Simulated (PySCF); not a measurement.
## Structure elucidation problem

An unknown has the formula C6H7ClF4O. Its calculated NMR data are:

¹H NMR (400 MHz, computed): δ 2.93 (m, 1H), 1.49 (m, 3H), 1.41 (d, 3H).

¹³C{¹H} NMR (computed): δ 191.6 (C), 135.1 (C), 99.4 (C), 49.7 (CH), 24.5 (CH3), 10.5 (CH3).

- GFN2-xTB structure
- PBE0/pcSseg-1 with gauge-including orbitals
- code: PySCF
- one conformer, non-relativistic Hamiltonian, no solvent, fast rotation and ring inversion assumed for equivalent nuclei

Chemical shifts δ = σref − σ; ¹H (31.72 ppm), ¹³C (186.93 ppm) vs TMS, all at this level.

Task: What is the structure?

Result: 
- Rings plus π bonds: 1 (no ring in the answer).
- 6 carbon signals for 6 carbons: no two carbons are equivalent.
- Carbon types of the structure: 3 × C, 1 × CH, 2 × CH3, which accounts for all hydrogens.
- δC 191.6: carbonyl carbon.
- δC 135.1: CF3 carbon; 3 electronegative neighbours deshield it.
- δC 99.4: fully substituted sp3 carbon bonded to F, α to a carbonyl; the inductive effect lowers its shielding.
- δC 49.7: sp3 CH; saturated and bonded to C and H only.
- δC 24.5, 10.5: methyl carbon; saturated and bonded to C and H only.
- δH 2.93: hydrogen on an sp3 CH.
- δH 1.49, 1.41: hydrogen on a methyl carbon.

These data were computed for SMILES C[C@@H](C(F)(F)F)[C@](C)(F)C(=O)Cl.

The data come from this structure; uniqueness wasn't tested.

Carbons that carry Cl, above all several Cl atoms, come out too deshielded, partly because spin–orbit coupling is missing. Splittings by ¹⁹F in the carbon and heteronuclear signals aren't shown, as no couplings were computed. Shifts are as computed. Against solution values, carbons near 30 ppm lie about +3 ppm off and those near 130 ppm about +5 ppm; carbons on Cl a further +6 ppm. Of 1211 compounds with measured shifts, 218 miss one by over three times the rms of a fit or turn the order of signals round; such compounds aren't used in these exercises. No couplings were computed; multiplicities are counted from neighbouring protons, with m where these are inequivalent, close in shift, in a saturated or five-membered ring or joined by F or P, and br s for small geminal =CH2 splittings.

Time and hardware: the PBE0/pcSseg-1 NMR shielding run behind this (19 atoms in its input) took 95 s (wall time) on one thread of Intel Xeon Platinum 8259CL, with a peak memory of 1.1 GiB. The host was shared, so the time is rough.
